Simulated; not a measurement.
The numbers below are computed, except where a source is named.
Sg, configuration [Rn] 5f14 6d4 7s1.5 7p0.5 (fractional occupations, a model configuration). Level of theory: Dirac Kohn-Sham, PBE, spin-unpolarised, spherical densities, finite nucleus; open shells are shared between the two j in proportion to 2j + 1; Fermi nuclear charge, rms radius 5.97 fm (estimated from 0.836 A^(1/3) + 0.57 fm) (a radial shooting solver on a logarithmic mesh with Libxc functionals).

Unscreened Slater integrals over Kohn-Sham orbitals (hartree). Large and small components are both included.

integral,value
"F0(7p3/2,7p3/2)",0.16953
"F2(7p3/2,7p3/2)",0.087891
"F0(7p3/2,7p1/2)",0.19214
"G2(7p3/2,7p1/2)",0.087716
"F0(7p3/2,6d5/2)",0.21254
"F2(7p3/2,6d5/2)",0.069221
"G1(7p3/2,6d5/2)",0.045389
"G3(7p3/2,6d5/2)",0.031608
"F0(7p3/2,6d3/2)",0.21500
"F2(7p3/2,6d3/2)",0.063637
"G1(7p3/2,6d3/2)",0.034315
"G3(7p3/2,6d3/2)",0.025159
"F0(7p1/2,7p1/2)",0.22947
"F0(7p1/2,6d5/2)",0.27176
"G3(7p1/2,6d5/2)",0.068763
"F0(7p1/2,6d3/2)",0.27719
"G1(7p1/2,6d3/2)",0.089181
"F0(6d5/2,6d5/2)",0.37751
"F2(6d5/2,6d5/2)",0.19173
"F4(6d5/2,6d5/2)",0.12483
"F0(6d5/2,6d3/2)",0.39449
"F2(6d5/2,6d3/2)",0.20049
"G2(6d5/2,6d3/2)",0.19953
"G4(6d5/2,6d3/2)",0.13035
"F0(6d3/2,6d3/2)",0.41392
"F2(6d3/2,6d3/2)",0.21243

The calculation behind this took 0.26 s (wall time) on one thread (processor not recorded).
